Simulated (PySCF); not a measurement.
The aim was a calculation of HAl, triplet, at a GFN2-xTB geometry (such geometries of metal compounds can be far from the true shape) (the spin is typed, not shown lowest) with MP2/aug-cc-pVDZ in PySCF.

The PySCF input:
```python
from pyscf import gto, scf, mp

mol = gto.Mole()
mol.atom = '''
    Al   -0.000000   -0.000000   -0.109892
    H     0.000000    0.000000    1.428602
'''
mol.basis = 'aug-cc-pvdz'
mol.charge = 1
mol.spin = 2
mol.verbose = 4
mol.build()

mf = scf.UHF(mol)
mf.kernel()

pt = mp.MP2(mf)
pt.kernel()
print('E(MP2) = %.10f' % pt.e_tot)
```

What the program printed (banner, timings and long lists left out):

```
Traceback (most recent call last):
  File "input.py", line 12, in <module>
  File "site-packages/pyscf/gto/mole.py", line 2604, in build
  File "site-packages/pyscf/gto/mole.py", line 2392, in nelec
RuntimeError: Electron number 13 and spin 2 are not consistent
Note mol.spin = 2S = Nalpha - Nbeta, not 2S+1
```

### Question
Find the mistake and give the fix.

### Answer
The charge was typed as 1. The program stops before any SCF cycle: `RuntimeError: Electron number 13 and spin 2 are not consistent`. Mend: charge=0.
```diff
 mol.basis = 'aug-cc-pvdz'
-mol.charge = 1
+mol.charge = 0
 mol.spin = 2
```
The mended run converges to -242.45229 Eh.
